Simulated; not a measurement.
Born–Oppenheimer molecular dynamics of CH6ClMgNO (11 atoms, charge 0, multiplicity 1). It starts from a rough guess of a transition structure, not a stationary point.

All numbers below come from UKS PBE/STO-3G.

```yaml
ensemble: NVE (velocity Verlet)
time_step: 0.5 fs
steps_asked: 150
starting_velocities_drawn_for: 600 K
seed: 481461
```

Frames 1 fs apart, positions in Å.

Velocities at 35 fs (Å/ps):

```
Mg -5.77 15.77 -2.37
O 3.08 -30.50 -4.50
C 9.01 21.43 -16.14
Cl 3.04 -4.50 2.61
H 1.03 -5.59 26.55
N -6.60 -4.46 17.99
H -31.96 12.12 -2.85
H 10.90 29.75 -49.22
H -6.31 31.75 -4.72
H 11.63 -5.85 -6.22
H -17.47 6.61 15.78
```

```xyz
11
Properties=species:S:1:pos:R:3 time_fs=35 energy_less_start_eV=-1.682 T=2046
Mg -1.479 -0.211 0.318
O -0.163 -0.801 -0.841
C 0.445 0.345 -1.426
Cl -2.977 1.112 0.205
H 0.202 -0.839 0.582
N -0.339 -0.539 1.770
H -0.156 1.327 -1.257
H 0.514 0.386 -2.529
H 1.499 0.666 -1.057
H -0.154 0.480 2.220
H -0.321 -1.325 2.568
11
Properties=species:S:1:pos:R:3 time_fs=36 energy_less_start_eV=-1.759 T=2111
Mg -1.484 -0.196 0.315
O -0.160 -0.832 -0.845
C 0.454 0.368 -1.442
Cl -2.974 1.108 0.207
H 0.206 -0.842 0.610
N -0.345 -0.543 1.788
H -0.185 1.335 -1.259
H 0.525 0.411 -2.579
H 1.488 0.693 -1.063
H -0.141 0.461 2.210
H -0.338 -1.309 2.576
11
Properties=species:S:1:pos:R:3 time_fs=37 energy_less_start_eV=-1.745 T=2098
Mg -1.490 -0.181 0.312
O -0.156 -0.863 -0.848
C 0.463 0.394 -1.458
Cl -2.972 1.105 0.210
H 0.213 -0.842 0.642
N -0.351 -0.548 1.806
H -0.208 1.333 -1.262
H 0.536 0.426 -2.623
H 1.470 0.711 -1.070
H -0.123 0.422 2.197
H -0.353 -1.279 2.572
11
Properties=species:S:1:pos:R:3 time_fs=38 energy_less_start_eV=-1.541 T=1923
Mg -1.495 -0.167 0.309
O -0.151 -0.893 -0.850
C 0.470 0.420 -1.474
Cl -2.971 1.102 0.212
H 0.223 -0.838 0.678
N -0.357 -0.552 1.823
H -0.224 1.320 -1.266
H 0.546 0.433 -2.652
H 1.452 0.724 -1.077
H -0.100 0.374 2.186
H -0.365 -1.246 2.567
11
Properties=species:S:1:pos:R:3 time_fs=39 energy_less_start_eV=-1.232 T=1661
Mg -1.498 -0.154 0.306
O -0.146 -0.921 -0.851
C 0.476 0.446 -1.491
Cl -2.971 1.100 0.215
H 0.231 -0.834 0.716
N -0.363 -0.557 1.837
H -0.232 1.301 -1.272
H 0.555 0.432 -2.661
H 1.438 0.732 -1.081
H -0.068 0.333 2.183
H -0.376 -1.222 2.573
11
Properties=species:S:1:pos:R:3 time_fs=40 energy_less_start_eV=-1.061 T=1513
Mg -1.501 -0.143 0.302
O -0.140 -0.948 -0.851
C 0.479 0.471 -1.508
Cl -2.972 1.098 0.217
H 0.238 -0.831 0.758
N -0.369 -0.562 1.848
H -0.237 1.280 -1.279
H 0.563 0.427 -2.652
H 1.436 0.740 -1.081
H -0.022 0.312 2.191
H -0.385 -1.219 2.598
11
Properties=species:S:1:pos:R:3 time_fs=41 energy_less_start_eV=-0.981 T=1442
Mg -1.501 -0.134 0.298
O -0.134 -0.973 -0.851
C 0.480 0.494 -1.525
Cl -2.974 1.098 0.219
H 0.240 -0.832 0.803
N -0.375 -0.566 1.855
H -0.244 1.265 -1.287
H 0.571 0.418 -2.631
H 1.444 0.748 -1.077
H 0.035 0.311 2.212
H -0.393 -1.236 2.641
11
Properties=species:S:1:pos:R:3 time_fs=42 energy_less_start_eV=-0.762 T=1254
Mg -1.500 -0.126 0.293
O -0.127 -0.994 -0.850
C 0.479 0.513 -1.541
Cl -2.977 1.099 0.222
H 0.240 -0.838 0.849
N -0.382 -0.571 1.859
H -0.255 1.260 -1.295
H 0.578 0.406 -2.608
H 1.458 0.756 -1.071
H 0.099 0.317 2.238
H -0.398 -1.260 2.689
11
Properties=species:S:1:pos:R:3 time_fs=43 energy_less_start_eV=-0.449 T=989
Mg -1.497 -0.120 0.288
O -0.119 -1.013 -0.848
C 0.478 0.528 -1.554
Cl -2.982 1.101 0.224
H 0.238 -0.852 0.896
N -0.387 -0.575 1.863
H -0.274 1.268 -1.303
H 0.586 0.392 -2.596
H 1.471 0.764 -1.066
H 0.160 0.316 2.265
H -0.402 -1.283 2.727
11
Properties=species:S:1:pos:R:3 time_fs=44 energy_less_start_eV=-0.261 T=828
Mg -1.492 -0.115 0.283
O -0.112 -1.029 -0.846
C 0.476 0.539 -1.563
Cl -2.987 1.103 0.226
H 0.235 -0.874 0.941
N -0.392 -0.578 1.868
H -0.296 1.286 -1.312
H 0.596 0.374 -2.604
H 1.476 0.771 -1.065
H 0.211 0.299 2.286
H -0.403 -1.296 2.747
11
Properties=species:S:1:pos:R:3 time_fs=45 energy_less_start_eV=-0.282 T=844
Mg -1.485 -0.113 0.276
O -0.104 -1.042 -0.843
C 0.474 0.548 -1.569
Cl -2.994 1.107 0.228
H 0.234 -0.904 0.983
N -0.395 -0.580 1.875
H -0.317 1.311 -1.325
H 0.606 0.355 -2.631
H 1.472 0.778 -1.070
H 0.247 0.262 2.298
H -0.403 -1.297 2.744
11
Properties=species:S:1:pos:R:3 time_fs=46 energy_less_start_eV=-0.421 T=962
Mg -1.476 -0.112 0.270
O -0.096 -1.051 -0.839
C 0.470 0.552 -1.571
Cl -3.002 1.111 0.230
H 0.234 -0.944 1.020
N -0.397 -0.581 1.883
H -0.332 1.335 -1.343
H 0.615 0.337 -2.665
H 1.458 0.784 -1.080
H 0.268 0.208 2.302
H -0.402 -1.288 2.722
```

Of the whole run (75 fs, mean temperature of the second half 1469 K): The conserved energy stayed within 0.48 meV per atom of its start (net change 0.18 meV per atom), so the integration is sound. The kinetic energy rose, since the run started high on the potential surface and went downhill. A run of 0.075 ps of so small a system gives no equilibrium averages. The orbitals were unrestricted but ended closed-shell. Limits of this set-up: minimal basis.

The run took 4.7 min on 1 thread of Intel(R) Xeon(R) 6975P-C (Granite Rapids) (shared host), peak memory 0.14 GiB.
